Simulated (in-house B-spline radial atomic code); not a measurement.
Radial electron density of Pa⁺, [Rn] (5f5/2)2 7s1 (10g9/2)1. Computed with a radial B-spline atomic code at the basis-set limit: Dirac-Hartree-Fock, average of the jj configuration, Fermi nucleus of rms radius 5.69952 fm.

Columns: r (bohr), 4πr²n(r) (electrons per bohr), bar.

```
0.000296    3.797 #
0.000397    5.891 #
0.000534    9.064 ##
0.000719    13.79 ###
0.000966    20.61 #####
  0.0013    30.34 ########
 0.00175     43.7 ###########
 0.00235    60.95 ###############
 0.00316    81.97 #####################
 0.00425    104.8 ##########################
 0.00572    125.6 ################################
 0.00769    138.4 ###################################
  0.0103      139 ###################################
  0.0139    129.4 #################################
  0.0187      123 ###############################
  0.0251    135.6 ##################################
  0.0338      164 #########################################
  0.0454      175 ############################################
  0.0611    152.5 ######################################
  0.0822    143.3 ####################################
   0.111    168.2 ##########################################
   0.149    149.3 ######################################
     0.2    104.9 ##########################
   0.269    118.3 ##############################
   0.361    105.2 ##########################
   0.486    53.69 ##############
   0.654    37.94 ##########
   0.879    27.64 #######
    1.18    14.74 ####
    1.59    8.963 ##
    2.14    4.331 #
    2.87    1.385 
    3.86   0.4649 
     5.2    0.131 
    6.99  0.01909 
     9.4 0.005011 
    12.6 0.0003748 
      17 0.006505 
    22.9 0.003446 
    30.7 0.0004248 
    41.3 0.006751 
    55.6  0.01511 
    74.7  0.02084 
     101 0.006298 
     135 1.171e-05 
     182 8.115e-11 
     244 3.91e-16
```

On this grid the curve has 6 maxima, near 0.0103, 0.0454, 0.111, 0.269, 17, 74.7 bohr.

The 10g9/2 radial function P(r) = rR(r), positive near the nucleus, with its small component Q(r) (sign convention: Q ≈ (P' + κP/r)/2c):

| r (bohr) | P | Q |
| --- | --- | --- |
| 0.879 | 0.0002569 | -2.801e-06 |
| 1.59 | 0.001239 | -5.81e-06 |
| 2.87 | 0.00796 | -1.809e-05 |
| 5.2 | 0.04414 | -8.358e-05 |
| 9.4 | 0.06837 | -0.0001921 |
| 17 | -0.08066 | 0.0001168 |
| 30.7 | 0.02061 | -0.0001035 |
| 55.6 | 0.1229 | -5.254e-05 |
| 101 | -0.07936 | 3.376e-05 |

The run behind this took 15 s of wall time on one thread (processor not recorded).
